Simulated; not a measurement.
Reaction (cleavage of the Si–Si bond): `[SiH3][SiH2][InH2]` + `CO[AsH2]` → `CO[AsH][SiH3]` + `[SiH3][InH2]`

Program: an electronic-structure code. Geometries: PBE0-D4/def2-TZVP. ΔE: electronic, gas phase. CCSD(T)/CBS adds triple-zeta CCSD(T) − MP2 to the extrapolated MP2 energy (def2 sets, frozen cores). Functionals use def2-TZVPP. def2 core potentials past Kr. For As, In outer-core shells are correlated without core-valence functions, which leaves a few kJ/mol of doubt a bond. Scalar relativity is left out up to krypton. One conformer a species, not always the lowest.

`[SiH3][SiH2][InH2]`:

Cartesian coordinates in Å:
```
Si 1.307 0.262 -1.241
Si 0.039 -0.962 0.298
In -1.763 0.537 1.354
H 2.374 -0.563 -1.870
H 1.946 1.421 -0.559
H 0.424 0.791 -2.316
H -0.557 -2.129 -0.413
H 0.969 -1.494 1.336
H -3.370 0.576 0.721
H -1.370 1.561 2.690
```

`CO[AsH2]`:

Cartesian coordinates in Å:
```
C 0.439 -0.801 -0.421
O -0.747 -0.677 0.326
As -1.202 0.945 0.914
H 1.316 -0.487 0.159
H 0.401 -0.201 -1.340
H 0.553 -1.853 -0.692
H -0.939 1.713 -0.391
H 0.180 1.362 1.444
```

`CO[AsH][SiH3]`:

```xyz
11

C     0.175    0.241   -2.187
O    -0.039    0.447   -0.810
As    0.772   -0.752    0.275
Si   -0.183    0.187    2.232
H    -0.226    1.110   -2.713
H    -0.346   -0.655   -2.550
H     1.241    0.145   -2.432
H    -0.316   -1.840    0.232
H     0.509    1.464    2.541
H    -1.638    0.428    2.068
H     0.052   -0.775    3.342
```

`[SiH3][InH2]`:

```xyz
7

Si    0.383   -0.666    0.824
In   -0.498    0.880   -1.037
H     0.255   -0.077    2.185
H     1.821   -0.985    0.599
H    -0.364   -1.956    0.815
H    -1.226    2.410   -0.693
H    -0.372    0.394   -2.693
```

```csv
level,ΔE (eV)
PBE0-D4,0.01
r2SCAN0-D4,-0.02
BLYP,-0.07
RPA@PBE/def2-TZVPP,-0.03
```

What does CCSD(T)/CBS give? (Estimate.)

The calculation gave: -0.03 eV. The listed levels differ from it by 0.04, 0.01, -0.04, 0.00 eV.

Largest T1 diagnostic among the species: 0.014.

Leaving LDA and LC-ωPBE aside and taking each functional with its dispersion term where it has one, the values, not all of them listed here, spread over 0.12 eV, from ωB97M-V to B97M-V. At CCSD(T), def2-SVP lies +0.04 eV from the extrapolated value and def2-TZVPP +0.01 eV.

CCSD(T)/CBS has its own doubt, a few kJ/mol and more with outer-core shells, so smaller differences from it don't rank the levels.

Wall times of runs on species here (7 to 11 atoms): PBE0-D4/def2-TZVPP single point (4 runs), 1.1 to 8 s each on 2 threads; CCSD(T)/def2-SVP single point (4 runs), 1.1 to 20 s each on 2 threads; r2SCAN0-D4/def2-TZVPP single point (4 runs), 2.1 to 10 s each on 2 threads; wB97M-V/def2-TZVPP single point (4 runs), 5.5 to 27 s each on 2 threads; CCSD(T)/def2-TZVPP single point (4 runs), 6 s to 2.5 min each on 2 threads, plus one NVIDIA H100 GPU for one of the runs; PBE0-D4/def2-TZVP vibrational analysis (4 runs), 37 s to 13 min each on 2 threads. The processor was Arm Neoverse V2 (where recorded). Some hosts and some GPUs were shared, and the program was a development build.
